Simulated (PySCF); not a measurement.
Isomers of C5H13NOSi2, mass 159.054 u with the commonest isotopes. Computed with PBE0/pcSseg-1 in PySCF (dipole) on a GFN2-xTB geometry, gas phase. One conformer each, none proved a minimum here; rigid rotors.

Question: Order these by rotational constant A, smallest first.
A. `[CH3:1][C:2](=[O:3])[Si@:4]1([CH2:5][SiH3:6])[CH2:7][CH2:8][NH:9]1` with C1–C2–Si4–C5 -177°, C2–Si4–C5–Si6 -66°, C2–Si4–C7–C8 -115°, Si4–C7–C8–N9 10°, C7–C8–N9–Si4 -11°, C2–Si4–N9–C8 126°
B. `[CH2:1]=[CH:2][Si@H:3]([NH:4][CH3:5])[C:6](=[CH2:7])[O:8][SiH3:9]` with C1–C2–Si3–N4 -130°, C2–Si3–N4–C5 60°, C2–Si3–C6–C7 -38°, Si3–C6–O8–Si9 -179°
C. `[CH3:1][SiH:2]([CH3:3])/[CH:4]=[CH:5]\[C:6](=[O:7])[NH:8][SiH3:9]` with C1–Si2–C4–C5 70°, C4–C5–C6–O7 0°, C5–C6–N8–Si9 180°
D. `[CH:1]#[C:2][CH2:3][Si:4]([CH3:5])([CH3:6])[O:7][SiH2:8][NH2:9]` with C2–C3–Si4–C5 60°, C3–Si4–O7–Si8 -51°, Si4–O7–Si8–N9 -43°, O7–Si8–N9–H 178° and -44°
E. `[CH2:1]=[N:2][CH2:3][SiH2:4][Si@H:5]([OH:6])[CH:7]1[CH2:8][CH2:9]1` with C1–N2–C3–Si4 -110°, N2–C3–Si4–Si5 -45°, C3–Si4–Si5–O6 7°, Si4–Si5–O6–H 18°, Si4–Si5–C7–C8 129°
F. `[CH3:1][SiH2:2][NH:3][C:4](=[O:5])[C@@H:6]1[CH2:7][CH2:8][SiH2:9]1` with C1–Si2–N3–C4 179°, Si2–N3–C4–O5 0°, N3–C4–C6–C7 -162°, C4–C6–C7–C8 -123°, C6–C7–C8–Si9 8°, C7–C8–Si9–C6 -7°, C4–C6–Si9–C8 124°
G. `[CH2:1]=[CH:2][C:3](=[CH2:4])[Si@H:5]([OH:6])[SiH2:7][NH:8][CH3:9]` with C1–C2–C3–C4 41°, C2–C3–Si5–O6 47°, C3–Si5–O6–H 53°, C3–Si5–Si7–N8 78°, Si5–Si7–N8–C9 -177°

Answer: A (1352 MHz), G (1576 MHz), B (1766 MHz), D (1825 MHz), C (1948 MHz), E (2112 MHz), F (3039 MHz).

Question: Order these by radius of gyration √(Σ m r²/M), largest first.
A. `[CH3:1][SiH2:2][NH:3][C:4](=[O:5])[C@@H:6]1[CH2:7][CH2:8][SiH2:9]1` with C1–Si2–N3–C4 179°, Si2–N3–C4–O5 0°, N3–C4–C6–C7 -162°, C4–C6–C7–C8 -123°, C6–C7–C8–Si9 8°, C7–C8–Si9–C6 -7°, C4–C6–Si9–C8 124°
B. `[CH3:1][C:2](=[O:3])[Si@:4]1([CH2:5][SiH3:6])[CH2:7][CH2:8][NH:9]1` with C1–C2–Si4–C5 -177°, C2–Si4–C5–Si6 -66°, C2–Si4–C7–C8 -115°, Si4–C7–C8–N9 10°, C7–C8–N9–Si4 -11°, C2–Si4–N9–C8 126°
C. `[CH:1]#[C:2][CH2:3][Si:4]([CH3:5])([CH3:6])[O:7][SiH2:8][NH2:9]` with C2–C3–Si4–C5 60°, C3–Si4–O7–Si8 -51°, Si4–O7–Si8–N9 -43°, O7–Si8–N9–H 178° and -44°
D. `[CH2:1]=[CH:2][Si@H:3]([NH:4][CH3:5])[C:6](=[CH2:7])[O:8][SiH3:9]` with C1–C2–Si3–N4 -130°, C2–Si3–N4–C5 60°, C2–Si3–C6–C7 -38°, Si3–C6–O8–Si9 -179°
E. `[CH2:1]=[N:2][CH2:3][SiH2:4][Si@H:5]([OH:6])[CH:7]1[CH2:8][CH2:9]1` with C1–N2–C3–Si4 -110°, N2–C3–Si4–Si5 -45°, C3–Si4–Si5–O6 7°, Si4–Si5–O6–H 18°, Si4–Si5–C7–C8 129°

Answer: A (2.581 Å), D (2.552 Å), C (2.472 Å), E (2.406 Å), B (2.306 Å).

Question: Order these by rotational constant C, largest first.
A. `[CH3:1][C:2](=[O:3])[Si@:4]1([CH2:5][SiH3:6])[CH2:7][CH2:8][NH:9]1` with C1–C2–Si4–C5 -177°, C2–Si4–C5–Si6 -66°, C2–Si4–C7–C8 -115°, Si4–C7–C8–N9 10°, C7–C8–N9–Si4 -11°, C2–Si4–N9–C8 126°
B. `[CH:1]#[C:2][CH2:3][Si:4]([CH3:5])([CH3:6])[O:7][SiH2:8][NH2:9]` with C2–C3–Si4–C5 60°, C3–Si4–O7–Si8 -51°, Si4–O7–Si8–N9 -43°, O7–Si8–N9–H 178° and -44°
C. `[CH2:1]=[N:2][CH2:3][SiH2:4][Si@H:5]([OH:6])[CH:7]1[CH2:8][CH2:9]1` with C1–N2–C3–Si4 -110°, N2–C3–Si4–Si5 -45°, C3–Si4–Si5–O6 7°, Si4–Si5–O6–H 18°, Si4–Si5–C7–C8 129°
D. `[CH3:1][SiH:2]([CH3:3])/[CH:4]=[CH:5]\[C:6](=[O:7])[NH:8][SiH3:9]` with C1–Si2–C4–C5 70°, C4–C5–C6–O7 0°, C5–C6–N8–Si9 180°
E. `[CH3:1][SiH2:2][NH:3][C:4](=[O:5])[C@@H:6]1[CH2:7][CH2:8][SiH2:9]1` with C1–Si2–N3–C4 179°, Si2–N3–C4–O5 0°, N3–C4–C6–C7 -162°, C4–C6–C7–C8 -123°, C6–C7–C8–Si9 8°, C7–C8–Si9–C6 -7°, C4–C6–Si9–C8 124°

Answer: A (646.9 MHz), D (620.0 MHz), C (603.5 MHz), B (587.2 MHz), E (500.2 MHz).

```csv
SMILES,point group,Ia (u·Å²),Ib (u·Å²),Ic (u·Å²),κ,μa (D),μb (D),μc (D)
C=NC[SiH2][Si@H](O)C1CC1,C1,239.24,764.39,837.46,-0.92,2.21,1.24,0.62
C[SiH2]NC(=O)[C@@H]1CC[SiH2]1,C1,166.30,943.11,1010.30,-0.97,0.58,2.62,2.14
CC(=O)[Si@]1(C[SiH3])CCN1,C1,373.85,536.67,781.18,-0.16,2.22,1.77,0.30
C#CC[Si](C)(C)O[SiH2]N,C1,276.96,805.74,860.69,-0.94,1.66,0.07,1.12
C[SiH](C)/C=C\C(=O)N[SiH3],Cs,259.48,734.12,815.11,-0.90,2.42,2.36,0.00
C=C[Si@H](NC)C(=C)O[SiH3],C1,286.11,773.48,1012.67,-0.76,0.09,0.25,0.20
C=CC(=C)[Si@H](O)[SiH2]NC,C1,320.63,768.94,867.62,-0.85,0.66,0.37,0.99
```

Run times: 7 timed runs behind this (PBE0/pcSseg-1 NMR shielding; inputs of 22 atoms) needed 36 s to 1.9 min of wall time each (median 76 s), on one thread of Arm Neoverse N1 or Arm Neoverse V1 (where recorded). Some hosts were shared with other jobs.
